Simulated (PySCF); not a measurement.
**Dipole polarisabilities along the halogens**

Calculated with PySCF 2.14 for the ground configurations, without spin-orbit coupling: coupled response for Hartree-Fock and DFT. Mean α in bohr³, C₆ of like pairs in atomic units.

| species | α PBE | α PBE0 | α recommended (Schwerdtfeger and Nagle) | C₆ PBE | C₆ PBE0 |
| --- | --- | --- | --- | --- | --- |
| F [He] 2s2 2p5 (aug-cc-pwCVQZ, non-relativistic) | 4.033 | 3.749 | 3.74 ± 0.08 | 11.05 | 10.11 |
| Cl [Ne] 3s2 3p5 (aug-cc-pwCVQZ, non-relativistic) | 15.66 | 15.01 | 14.6 ± 0.1 | 99.93 | 94.92 |
| I [Kr] 4d10 5s2 5p5 (aug-cc-pwCVQZ-PP with ECP28MDF, ECP) | n/a | 33.23 | 32.9 ± 1.3 | n/a | 362.3 |
| At [Xe] 4f14 5d10 6s2 6p5 (aug-cc-pwCVQZ-PP with ECP60MDF, ECP) | 41.91 | n/a | 42 ± 4 | 521.7 | n/a |

All values carry a basis error, and heavy open shells lack spin-orbit coupling.

Timing: of two of the runs behind this (PySCF), the shorter took 45 s of wall time and the longer 2 min, on 1 to 2 threads of Arm Neoverse V2 or Intel Xeon 6975P-C. The hosts were shared, so the times are rough. Work shared with other runs, such as the integrals, isn't counted.
